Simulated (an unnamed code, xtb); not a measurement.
# Two isomers of C5H3F2P

Structure I: `FC1=CP=CC(F)=C1`, a singlet. Structure II: `FC1=CP=C(F)C=C1`, a singlet. Both are isolated molecules in the gas phase, relaxed with PBE-D3(BJ)/def2-SVP.

Q: Which of the two would you expect CCSD(T)/def2-SVP + ΔMP2/def2-TZVPP electronic energies to favour?

A: Structure I; the calculation gives E(II) − E(I) = +4.4 kcal/mol.

Level by level:

```csv
level,geometry,E(II) − E(I) (kcal/mol),departure from the last row (kcal/mol),"job, with rough time for the two"
GFN2-xTB,GFN2-xTB,+2.5,−1.9,optimisation
HF/STO-3G,GFN2-xTB,+1.6,−2.8,"single point, 0.56 s"
r2SCAN-D4/def2-SVP,GFN2-xTB,+4.7,+0.3,"single point, 4.5 s"
PBE-D3(BJ)/def2-SVP,PBE-D3(BJ)/def2-SVP,+4.1,−0.3,"optimisation, 14 s"
HF/def2-SVP,PBE-D3(BJ)/def2-SVP,+5.5,+1.2,part of the CCSD(T) run
MP2/def2-SVP,PBE-D3(BJ)/def2-SVP,+4.6,+0.2,part of the CCSD(T) run
CCSD(T)/def2-SVP,PBE-D3(BJ)/def2-SVP,+4.3,−0.1,single point
CCSD(T)/def2-SVP + ΔMP2/def2-TZVPP,PBE-D3(BJ)/def2-SVP,+4.4,,"single point, 66 s"
```

As drawn, both hold the same kinds of bond in the same numbers.

None of the levels shown reverses the order. The largest departure from CCSD(T)/def2-SVP + ΔMP2/def2-TZVPP is that of HF/STO-3G, 2.8 kcal/mol. The last row adds to CCSD(T) the change of the MP2 difference between the two basis sets, here +0.1 kcal/mol.

With thermal terms from frequencies at re-optimised GFN2-xTB minima (ideal gas, soft modes damped towards free rotors, one conformer each, 298.15 K, 1 atm): on the last row, ΔE + ΔZPE = +4.4, ΔH = +4.5, ΔG = +4.0 kcal/mol.

The correlated steps freeze 12 core orbitals. Codes used: unnamed code, xtb 6.7.1; the last row on 2 threads of Intel(R) Xeon(R) 6975P-C (Granite Rapids) on a shared host.
